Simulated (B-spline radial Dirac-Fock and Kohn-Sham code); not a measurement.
Radiative decay of the K hole in Bk⁺

System: Bk⁺, [Rn] 5f9 7s1.

The run's input, task.json:

```json
{"items": [{
  "Z": 97,
  "q": 1,
  "cfg": [[1, 0, 2], [2, 0, 2], [2, 1, 6], [3, 0, 2], [3, 1, 6], [3, 2, 10], [4, 0, 2], [4, 1, 6], [4, 2, 10], [4, 3, 14], [5, 0, 2], [5, 1, 6], [5, 2, 10], [5, 3, 9], [6, 0, 2], [6, 1, 6], [7, 0, 1]],
  "A": 247,
  "rrms": 5.8153,
  "do": ["binding", "quiet", "decay"],
  "holes": ["K", "L1", "L2", "L3", "M1", "M2", "M3", "M4", "M5", "N1", "N2", "N3", "N4", "N5", "N6", "N7"]
}]}
```

Launch: `python xray_run.py task.json out`

The computed values come from a B-spline atomic structure program: a relativistic independent-particle model: LDA orbitals of the hole state, radiative multipoles to third order, Auger rates from the Coulomb interaction with a continuum orbital, Dirac-Fock energies.

```tsv
line	multipole	energy (eV)	rate (s⁻¹)	share (%)
K-L1	M1	106283.1	2.93e+14	0.172
K-L2	E1	107179.0	5.15e+16	30.2
K-L3	E1	112115.1	8.04e+16	47.2
K-M1	M1	124995.7	9.47e+13	0.0555
K-M2	E1	125402.0	9.24e+15	5.42
K-M3	E1	126564.6	1.84e+16	10.8
K-M4	E2	127194.4	3.67e+14	0.215
K-M5	E2	127420.1	4.06e+14	0.238
K-N1	M1	129794.6	2.82e+13	0.0166
K-N2	E1	129981.3	2.35e+15	1.38
K-N3	E1	130295.1	4.90e+15	2.88
K-N4	E2	130590.1	1.12e+14	0.0659
K-N5	E2	130646.7	1.25e+14	0.0732
K-O2	E1	131221.6	5.96e+14	0.350
K-O3	E1	131299.1	1.24e+15	0.727
K-O4	E2	131414.3	2.52e+13	0.0148
K-O5	E2	131426.0	2.77e+13	0.0162
K-P2	E1	131516.1	1.02e+14	0.0600
K-P3	E1	131528.8	1.89e+14	0.111
```

The listed lines hold 100.0 % of the radiative rate. The radiative width is 112 eV in the length form and 115 eV in the velocity form; the two differ because the transition energies are not eigenvalue differences of the potential that gave the orbitals. Kα2/Kα1 is 0.641 and Kβ/Kα is 0.290.
